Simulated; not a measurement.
Series SbMe2X: ωB97M-V/def2-TZVP single points on relaxed structures, gas phase. Core potentials for Sb, no spin–orbit coupling. Binding counts from free atoms in the multiplicity of their measured ground term, without zero-point energy. The structures are stationary points that may keep the symmetry of their start.

(1) Estimate the order by LUMO (eV), lowest first.
A. SbMe2Br (C2H6BrSb) (singlet)
B. SbMe2Cl (C2H6ClSb) (singlet)
C. SbMe2H (C2H7Sb) (singlet)

(1) A (0.25), B (0.49), C (1.43).

In full:

| species | atoms | state | geometry | HOMO (eV) | LUMO (eV) | gap (eV) | binding per atom (eV) | point group (within 0.1 Å) |
| --- | --- | --- | --- | --- | --- | --- | --- | --- |
| SbMe2Cl (C2H6ClSb) | 10 | singlet | PBE-D4/def2-SVP | -9.19 | 0.49 | 9.68 | 3.49 | – |
| SbMe2Br (C2H6BrSb) | 10 | singlet | B3LYP-D4/def2-SVP | -9.11 | 0.25 | 9.36 | 3.45 | – |
| SbMe2H (C2H7Sb) | 10 | singlet | r2SCAN-D4/def2-SVP | -8.85 | 1.43 | 10.27 | 3.44 | Cs |

The gap (eV) runs from 9.36 (SbMe2Br) to 10.27 (SbMe2H).

Timing: 9 of the runs behind this (inputs of 10 atoms) took 1.9 to 15 s of wall time each (median 8 s), on 2 to 4 threads of Arm Neoverse V1. The hosts were shared, so the times are rough. The program was a development build.
